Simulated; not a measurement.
Values are calculated unless marked as measured or tabulated.
Ds, configuration [Rn] 5f14 6d9 7s1 (a chosen configuration; the ground configuration is not known).

Level of theory: Dirac Kohn-Sham, BLYP, spin-unpolarised, spherical densities, finite nucleus; open shells fill j = l - 1/2 first; Fermi nuclear charge, rms radius 6.05 fm (estimated from 0.836 A^(1/3) + 0.57 fm) (a radial shooting solver on a logarithmic mesh with Libxc functionals).

Energy parts (eV):
total: -1226244.94
kinetic: 1715193.99
electron-nucleus: -3363510.25
Hartree: 440557.08
exchange-correlation: -18485.76

Orbitals (lengths in bohr, moments of r in powers of bohr; <r^-3> diverges for s and p1/2):
1s1/2: occ. 2; eigenvalue (eV) -182203.8; <r^4> 7.020e-08
2s1/2: occ. 2; eigenvalue (eV) -36681.90; <r^4> 8.526e-06
2p1/2: occ. 2; eigenvalue (eV) -35725.89; <r^4> 4.480e-06
2p3/2: occ. 4; eigenvalue (eV) -25939.47; <r^-3> 69100; <r^4> 0.00001274
3s1/2: occ. 2; eigenvalue (eV) -9768.307; <r^4> 0.0003064
3p1/2: occ. 2; eigenvalue (eV) -9298.620; <r^4> 0.0002477
3p3/2: occ. 4; eigenvalue (eV) -6943.160; <r^-3> 18610; <r^4> 0.0005258
3d3/2: occ. 4; eigenvalue (eV) -6201.405; <r^-3> 3369; <r^4> 0.0003175
3d5/2: occ. 6; eigenvalue (eV) -5789.466; <r^-3> 2277; <r^4> 0.0003852
4s1/2: occ. 2; eigenvalue (eV) -2752.541; <r^4> 0.005782
4p1/2: occ. 2; eigenvalue (eV) -2523.389; <r^4> 0.005585
4p3/2: occ. 4; eigenvalue (eV) -1857.614; <r^-3> 5406; <r^4> 0.01069
4d3/2: occ. 4; eigenvalue (eV) -1499.091; <r^-3> 953.8; <r^4> 0.01020
4d5/2: occ. 6; eigenvalue (eV) -1389.436; <r^-3> 621.9; <r^4> 0.01195
4f5/2: occ. 6; eigenvalue (eV) -918.2826; <r^-3> 168.1; <r^4> 0.009957
4f7/2: occ. 8; eigenvalue (eV) -886.2795; <r^-3> 152.8; <r^4> 0.01072
5s1/2: occ. 2; eigenvalue (eV) -693.9411; <r^4> 0.08543
5p1/2: occ. 2; eigenvalue (eV) -592.5767; <r^4> 0.09390
5p3/2: occ. 4; eigenvalue (eV) -404.9953; <r^-3> 1515; <r^4> 0.1798
5d3/2: occ. 4; eigenvalue (eV) -256.9250; <r^-3> 239.3; <r^4> 0.2442
5d5/2: occ. 6; eigenvalue (eV) -230.0883; <r^-3> 152.6; <r^4> 0.2899
6s1/2: occ. 2; eigenvalue (eV) -116.7919; <r^4> 1.608
6p1/2: occ. 2; eigenvalue (eV) -81.5745; <r^4> 2.227
5f5/2: occ. 6; eigenvalue (eV) -57.5269; <r^-3> 29.23; <r^4> 0.7252
5f7/2: occ. 8; eigenvalue (eV) -52.1692; <r^-3> 26.00; <r^4> 0.8085
6p3/2: occ. 4; eigenvalue (eV) -45.0711; <r^-3> 271.5; <r^4> 5.342
7s1/2: occ. 1; eigenvalue (eV) -7.9094; <r^4> 107.7
6d3/2: occ. 4; eigenvalue (eV) -7.0915; <r^-3> 22.91; <r^4> 31.17
6d5/2: occ. 5; eigenvalue (eV) -4.6993; <r^-3> 12.79; <r^4> 52.11

The highest occupied level is 6d5/2 at -4.699 eV. Summed over all electrons, <r^2> = 80.57 bohr^2, which gives a Langevin (diamagnetic) susceptibility term of -63.8 x 10^-6 cm^3/mol.

Run time: the calculation behind this took 0.2 s on one thread (processor not recorded).
